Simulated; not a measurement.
Consider the ligand exchange at a B–C bond: `CB1C=C1` + HBr → `BrB1C=C1` + CH₄.

Computed with an electronic-structure code on PBE0-D4/def2-TZVP structures; ΔE is electronic, products minus reactants. CBS: MP2 limit from def2 TZ/QZ plus the TZ coupled-cluster correction, frozen cores. This one scheme is used for every species. DFT in def2-TZVPP. For Br outer-core shells are correlated without core-valence functions, which leaves a few kJ/mol of doubt a bond. Scalar relativity is left out up to krypton.

`CB1C=C1`:

```xyz
9

C    -0.446    1.282   -0.571
B     0.048   -0.060    0.030
C     0.594   -1.424   -0.078
C     0.287   -0.981    1.155
H    -1.521    1.201   -0.768
H    -0.316    2.122    0.115
H     0.033    1.522   -1.522
H     0.998   -2.318   -0.536
H     0.323   -1.345    2.174
```

HBr:

```xyz
2

Br    0.124    0.621    0.321
H    -0.124   -0.621   -0.321
```

`BrB1C=C1`:

```xyz
6

Br    0.537    0.582    2.553
B     0.159    0.172    0.754
C     0.366    0.333   -0.684
C    -0.570   -0.554   -0.285
H     0.784    0.709   -1.608
H    -1.276   -1.242   -0.730
```

CH₄:

Z-matrix (Å, degrees):
```
C
H 1 1.090
H 1 1.090 2 109.5
H 1 1.090 2 109.5 3 -120.0
H 1 1.090 2 109.5 3 120.0
```

```
   species  r2SCANh-D4 energy (Eh)
 `CB1C=C1`              -142.08175
       HBr             -2574.74087
`BrB1C=C1`             -2676.34902
       CH₄               -40.50000
```

Work out ΔE.

ΔE = (-2676.34902) + (-40.50000) − (-142.08175) − (-2574.74087) = -0.02640 Eh = -16.6 kcal/mol. CCSD(T)/CBS gives -16.7 kcal/mol.

Largest T1 diagnostic among the species: 0.010.

Leaving LDA and LC-ωPBE aside and taking each functional with its dispersion term where it has one, the values, not all of them listed here, spread over 1.4 kcal/mol, from PBE-QIDH to CAM-B3LYP-D4. LDA lies +1.4 kcal/mol from PBE without D4.

Wall-clock times of runs on species here (2 to 9 atoms): PBE0-D4/def2-TZVPP single point (4 runs), 0.25 to 2.6 s each; CAM-B3LYP-D4/def2-TZVPP single point (4 runs), 0.35 to 3.1 s each; r2SCANh-D4/def2-TZVPP single point (4 runs), 0.7 to 4.3 s each; LC-wPBE/def2-TZVPP single point (3 runs), 0.55 to 2.4 s each; CCSD(T)/def2-TZVPP single point (4 runs), 0.55 to 50 s each; PBE0-D4/def2-TZVP vibrational analysis (4 runs), 1.7 to 82 s each. They ran on 2 threads of various AMD EPYC, Arm Neoverse and Intel Xeon processors (where recorded). Some hosts were shared, and the program was a development build.
